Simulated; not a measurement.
Values are calculated unless marked as measured or tabulated.
Ionisation ladder of radon, from Rn I to Rn XIII. Each ion is in the ground configuration listed by NIST, and IE = E(next ion) - E(this ion). Code: a radial shooting solver on a logarithmic mesh with Libxc functionals. Model: scalar-relativistic Kohn-Sham, BLYP, spin-unpolarised, spherical densities, point nucleus.

species	configuration	E (hartree)	IE, Delta-SCF (eV)	IE, NIST (eV)	kind	error (eV)
Rn I	[Rn]	-23557.7366	11.574	10.749	exp.	+0.826
Rn II	[Hg] 6p5	-23557.3113	20.216	19.0	theory	+1.226
Rn III	[Hg] 6p4	-23556.5683	29.571	29	semi-emp.	+0.171
Rn IV	[Hg] 6p3	-23555.4816	39.511	37	theory	+2.611
Rn V	[Hg] 6p2	-23554.0296	49.951	53	theory	-2.949
Rn VI	[Hg] 6p1	-23552.1939	60.831	64	theory	-3.169
Rn VII	[Hg]	-23549.9584	91.843	88	theory	+3.843
Rn VIII	[Xe] 4f14 5d10 6s1	-23546.5832	105.37	102	theory	+3.4
Rn IX	[Xe] 4f14 5d10	-23542.7110	156.61	154	theory	+2.6
Rn X	[Xe] 4f14 5d9	-23536.9558	177.62	174	theory	+3.7
Rn XI	[Xe] 4f14 5d8	-23530.4285	199.20	195	theory	+4.2
Rn XII	[Xe] 4f14 5d7	-23523.1080	221.33	218	theory	+3.3
Rn XIII	[Xe] 4f14 5d6	-23514.9743	243.98	240	theory	+4.0

Reference values: NIST Atomic Spectra Database (exp. = measured, semi-emp. = semi-empirical, theory = theoretical value adopted there). Errors are taken from the NIST values before rounding. The ionisation energy per charge of the ion left behind rises most, in proportion, at Rn IX ([Xe] 4f14 5d10), from 13.171 to 17.401 eV. Spin polarisation and multiplet splitting are left out, so open shells lie too high by an amount that depends on their filling. Spin-orbit splitting is averaged out at the scalar-relativistic level.

Beside tabulated values, note that spin-unpolarised runs miss the spin-polarisation part of the exchange energy of open shells, and scalar-relativistic runs lack spin-orbit coupling.

Timing: 14 timed runs behind this took 0.16 to 3.6 s of wall time each (median 0.17 s), on one thread (processor not recorded).
